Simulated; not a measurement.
Input file:

```yaml
crystal:
  periodic: [false, false, false]
  atoms:
    - { symbol: B, position_ang: [0.0, 0.0, 0.0] }
    - { symbol: Cl, position_ang: [0.0, 0.0, 2.21] }
    - { symbol: Cl, position_ang: [1.6108, 0.0, -0.93] }
    - { symbol: F, position_ang: [-1.1431, 0.0, -0.66] }
    - { symbol: F, position_ang: [0.3407, -1.4991, 0.5108] }
    - { symbol: H, position_ang: [0.2647, -1.1647, 1.5499] }
basis:
  gaussian: { orbitals: def2-SVP }
hamiltonian:
  xc: pbe
  dispersion: d4
relax:
  f_tol: 0.15
  max_steps: 25
  restrain:
    - { distance: [0, 4], at: 2.52, k: 30.0 }
    - { distance: [5, 1], at: 2.57, k: 30.0 }
    - { distance: [0, 1], at: 1.86, k: 30.0 }
    - { distance: [5, 4], at: 0.92, k: 30.0 }
```

Launched with:

```bash
$ dft run input.yaml --threads 1 --pin off --max-ram 2048MiB --backend cpu --events-out ev --progress --plain --runs-dir out
```

Hardware: 1 thread of Arm Neoverse V1, with other jobs on the host.

Q: Roughly how long does this run take, and how much memory?

A: 19 s, with a peak of 0.15 GiB, for 7 ionic steps.
